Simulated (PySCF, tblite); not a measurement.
Isomers of C6H7ClOSi, one GFN2-xTB conformer each. Single-point energies are computed at PBE0/pcSseg-1 (PySCF, gas phase, no added dispersion term), electronic only.

```json
{"SMILES": "CC(=O)C1=CC=C(Cl)[SiH2]1", "GFN2-xTB relative energy (kJ/mol)": "0.0"}
{"SMILES": "C#CC(=O)/C(Cl)=C/[SiH2]C", "GFN2-xTB relative energy (kJ/mol)": "170.1"}
```

Conformers: `[CH3:1][C:2](=[O:3])[C:4]1=[CH:5][CH:6]=[C:7]([Cl:8])[SiH2:9]1` with C1–C2–C4–C5 0°; `[CH:1]#[C:2][C:3](=[O:4])/[C:5]([Cl:6])=[CH:7]/[SiH2:8][CH3:9]` with C2–C3–C5–Cl6 -3°, C5–C7–Si8–C9 -73°.

**Question.** What does PBE0/pcSseg-1 give for the same structures?

**Answer.** 
| SMILES | PBE0/pcSseg-1 E (Eh) | PBE0/pcSseg-1 (kJ/mol) | GFN2-xTB (kJ/mol) | point group |
| --- | --- | --- | --- | --- |
| CC(=O)C1=CC=C(Cl)[SiH2]1 | -1057.03700 | 0.0 | 0.0 | Cs |
| C#CC(=O)/C(Cl)=C/[SiH2]C | -1056.96959 | 177.0 | 170.1 | C1 |

Both levels put the same isomer lowest. As drawn, the higher has a C≡C bond, which the lower lacks.

**Question.** Which frontier levels, dipoles and rotational constants go with these structures?

**Answer.** 
| SMILES | HOMO (eV, PBE0/pcSseg-1) | LUMO (eV) | dipole (D) | A, B, C (MHz) |
| --- | --- | --- | --- | --- |
| CC(=O)C1=CC=C(Cl)[SiH2]1 | -6.95 | -2.61 | 2.88 | 3228, 612.8, 519.9 |
| C#CC(=O)/C(Cl)=C/[SiH2]C | -7.89 | -2.80 | 2.07 | 2235, 671.0, 557.7 |

**Question.** What happens when harmonic zero-point energies from GFN2-xTB frequencies are added?

**Answer.** 
```json
{"SMILES": "CC(=O)C1=CC=C(Cl)[SiH2]1", "ZPE (kJ/mol)": "280.4", "electronic (kJ/mol)": "0.0", "with ZPE (kJ/mol)": "0.0"}
{"SMILES": "C#CC(=O)/C(Cl)=C/[SiH2]C", "ZPE (kJ/mol)": "270.0", "electronic (kJ/mol)": "177.0", "with ZPE (kJ/mol)": "166.5"}
```

The zero-point energies span 10.4 kJ/mol. The order is unchanged.

Wall time of the runs with 16 atoms in the input: PBE0/pcSseg-1 NMR shielding in PySCF (2 runs), 53 to 65 s each. They ran on one thread of Arm Neoverse N1 or Intel Xeon Platinum 8259CL. The hosts were shared with other jobs.
